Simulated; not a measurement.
`[BH2][AlH][O]C` + `BO[SiH2]C` → `B[O][AlH][BH2]` + `CO[SiH2]C`  (redistribution)

Program: an electronic-structure code. Geometries: PBE0-D4/def2-TZVP. ΔE: electronic, gas phase. CCSD(T)/CBS is the MP2 limit (def2-TZVPP, def2-QZVPP) plus CCSD(T) − MP2 in def2-TZVPP, frozen cores. Functionals use def2-TZVPP. Each species was taken in one conformer, which may not be the lowest.

| level | ΔE (eV) |
| --- | --- |
| ωB97X-V | -0.08 |
| ωB97M-V | -0.08 |
| HF/def2-SVP | -0.11 |
| HF/def2-TZVPP | -0.11 |

Task: What does CCSD(T)/CBS give? (An estimate is asked.)

Result: The calculation gave: -0.08 eV. The listed levels differ from it by 0.00, 0.00, -0.03, -0.03 eV.

Largest T1 diagnostic among the species: 0.014.

Leaving LDA and LC-ωPBE aside and taking each functional with its dispersion term where it has one, the values, not all of them listed here, spread over 0.03 eV, from BHLYP-D4 to PBE-D4.

CCSD(T)/CBS has its own doubt, a few kJ/mol and more with outer-core shells, so smaller differences from it don't rank the levels.

Wall-clock times of runs on species here (9 to 12 atoms): PBE-D4/def2-TZVPP single point (4 runs), 1.3 to 3 s each; PBE0-D4/def2-TZVP vibrational analysis (4 runs), 63 s to 2.2 min each. They ran on 2 to 4 threads of various AMD EPYC and Arm Neoverse processors. The hosts were shared, and the program was a development build.
